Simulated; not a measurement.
Ionisation ladder of cerium, from Ce XXXVII to Ce XLV. Each ion is in the ground configuration listed by NIST, and IE = E(next ion) - E(this ion). All-electron calculation, Dirac Kohn-Sham, PBEsol, spin-unpolarised, spherical densities, point nucleus; open shells fill j = l - 1/2 first. Program: a radial shooting solver on a logarithmic mesh with Libxc functionals.

species,configuration,E (hartree),"IE, Delta-SCF (eV)",<r> HOMO (bohr),"IE, NIST (eV)",kind,error (eV)
Ce XXXVII,[Ar] 3d4,-7914.2528,2500.3,0.228,2500,theory,+0.3
Ce XXXVIII,[Ar] 3d3,-7822.3693,2601.2,0.226,2600,theory,+1.2
Ce XXXIX,[Ar] 3d2,-7726.7762,2703.6,0.224,2706,theory,-2.4
Ce XL,[Ar] 3d1,-7627.4224,2807.2,0.221,2806,theory,+1.2
Ce XLI,[Ar],-7524.2585,3091.8,0.252,3087,theory,+4.8
Ce XLII,[Ne] 3s2 3p5,-7410.6368,3183.5,0.251,3176,theory,+7.5
Ce XLIII,[Ne] 3s2 3p4,-7293.6459,3275.7,0.249,3274,theory,+1.7
Ce XLIV,[Ne] 3s2 3p3,-7173.2662,3368.3,0.248,3366,theory,+2.3
Ce XLV,[Ne] 3s2 3p2,-7049.4826,3580.5,0.237,3570,theory,+10.5

Reference values: NIST Atomic Spectra Database (exp. = measured, semi-emp. = semi-empirical, theory = theoretical value adopted there). The ionisation energy per charge of the ion left behind rises most, in proportion, at Ce XLI ([Ar]), from 70.181 to 75.410 eV. Spin polarisation and multiplet splitting are left out, so open shells lie too high by an amount that depends on their filling.

Beside tabulated values, note that spin-unpolarised runs miss the spin-polarisation part of the exchange energy of open shells.

Timing: 10 timed runs behind this needed 0.04 to 2.4 s of wall time each (median 0.05 s), on one thread (processor not recorded).
